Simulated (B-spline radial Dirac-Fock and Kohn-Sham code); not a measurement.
## Atomic SCF run for Md

ΔSCF core binding energies without Breit or QED terms, calculated with a B-spline atomic structure program. Keys: rel is the Hamiltonian (dirac, or spin-free x2c and nr, where L3 and M5 stand for the whole 2p and 3d shells), method is hf or an exchange,correlation pair (spin-unpolarised, also for the hole states), nuc the nuclear model, radius_factor scales its radius, rmax is the box in bohr, h the logarithmic mesh step, order the B-spline order, points the quadrature points per cell, c_factor scales the speed of light, and damp, ndamp, maxit and tol steer the iteration. The run stops when the commutator error falls below 10·tol·max(1, Z/10), or the numerical noise floor, and the energy has settled to about 1e-8 Ha; the virial ratio is −V/T.

Input (task.json):

```json
{"items": [{"Z": 101, "q": 0, "cfg": [[1, 0, 2], [2, 0, 2], [2, 1, 6], [3, 0, 2], [3, 1, 6], [3, 2, 10], [4, 0, 2], [4, 1, 6], [4, 2, 10], [4, 3, 14], [5, 0, 2], [5, 1, 6], [5, 2, 10], [5, 3, 13], [6, 0, 2], [6, 1, 6], [7, 0, 2]], "A": 258, "rrms": 5.8921, "do": "settings", "holes": ["K", "L3", "M5"],
  "settings": [{"rel": "dirac", "method": "hf", "nuc": "fermi", "radius_factor": 1.0, "rmax": 45.0, "h": 0.3, "order": 8, "points": 10, "c_factor": 1.0, "maxit": 60, "damp": 0.0, "ndamp": 3, "tol": 1e-08}]}]}
```

Command: `python xray2_run.py task.json out`

Ground-state iterations:

```
iter   energy (Ha)        error
   1   -35789.14500740  5.25e+00
   2   -35765.50327953  6.59e-01
   3   -35772.32524924  1.00e+00
   4   -35653.50842649  1.58e+00
   5   -35733.33792568  2.02e+00
   6   -35781.26879919  8.48e-01
   7   -35792.47416446  1.71e-01
   8   -35792.84447032  5.42e-02
   9   -35792.94646962  1.52e-02
  10   -35792.94953779  6.60e-03
  11   -35792.95032541  5.79e-04
  12   -35792.95033691  1.07e-04
  13   -35792.95033749  2.07e-05
  14   -35792.95033752  3.65e-06
  15   -35792.95033753  3.93e-07
```

The ground state converged in 15 iterations, with total energy -35792.95034 Ha, virial ratio 1.77201 and highest orbital energy -5.62 eV. ΔSCF binding energies: K (1s) 146553.6 eV, L3 (2p3/2) 21439.4 eV, M5 (3d5/2) 4631.0 eV.
